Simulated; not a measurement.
Db5+, configuration [Hg] 5f14 6p5.75 7p0.25 (fractional occupations, a model configuration). All-electron calculation, scalar-relativistic Kohn-Sham, LDA (Slater exchange, Perdew-Wang correlation), spin-polarised, spherical densities, finite nucleus; open shells are filled with parallel spins first (spin-orbit coupling, left out, can overturn this in heavy ions); Fermi nuclear charge, rms radius 5.96 fm (estimated from 0.836 A^(1/3) + 0.57 fm). Program: a radial shooting solver on a logarithmic mesh with Libxc functionals. Some entries of the table are withheld. Estimate them.

orbital  occ.  eigenvalue (eV)  <1/r> (bohr^-1)  <r> (bohr)
1s up       1        -161569.2            159.5     0.01106
1s down     1        -161569.2            159.5     0.01106
2s up       1        -31933.22            37.70     0.04638
2s down     1        -31933.20            37.70     0.04638
2p up       3        -25053.95            28.72     0.04521
2p down     3        -25053.93            28.72     0.04521
3s up       1        -8434.073            13.65      0.1203
3s down     1        -8434.062            13.65      0.1203
3p up       3        -6578.498            11.19      0.1279
3p down     3        -6578.487            11.19      0.1279
3d up       5        -5289.418            10.19      0.1173
3d down     5        -5289.407            10.19      0.1173
4s up       1        -2352.072            5.988      0.2574
4s down     1        -2352.055            5.988      0.2574
4p up       3        -1749.569            5.036      0.2837
4p down     3        -1749.551            5.036      0.2837
4d up       5        -1258.616            4.530      0.2929
4d down     5        -1258.597            4.530      0.2929
4f up       7        -778.1100            4.186      0.2806
4f down     7        -778.0923            4.186      0.2806
5s up       1        -606.5180            2.809      0.5151
5s down     1        -606.4855            2.809      0.5151
5p up       3        -409.4486            2.349      0.5892
5p down     3        -409.4148            2.349      0.5892
5d up       5        -236.7231            1.985      0.6745
5d down     5        -236.6753            1.985      0.6744
6s up       1        -139.2601            1.217       1.101
6s down     1        -139.0849            1.218       1.101
6p up       3         -90.9541           0.9509       1.364
6p down  2.75         -90.7339           0.9515       1.363
5f up       7         -78.9021            1.478      0.8857
5f down     7         -78.7993            1.479      0.8850
6d up       0         -51.3353           0.6811         (1)
6d down     0         -51.0360           0.6829         (2)
7s up       0              (3)           0.5387       2.381
7s down     0              (4)           0.5408       2.374
7p up    0.25         -36.8091           0.4369       2.925
7p down     0         -36.3063           0.4372       2.927

Answer. 
(1) 6d up <r> (bohr): 1.851
(2) 6d down <r> (bohr): 1.845
(3) 7s up eigenvalue (eV): -49.0413
(4) 7s down eigenvalue (eV): -48.6230

Time and hardware: the calculation behind this took 0.35 s of wall time on one thread of Arm Neoverse V2. The host was shared, so the time is rough.
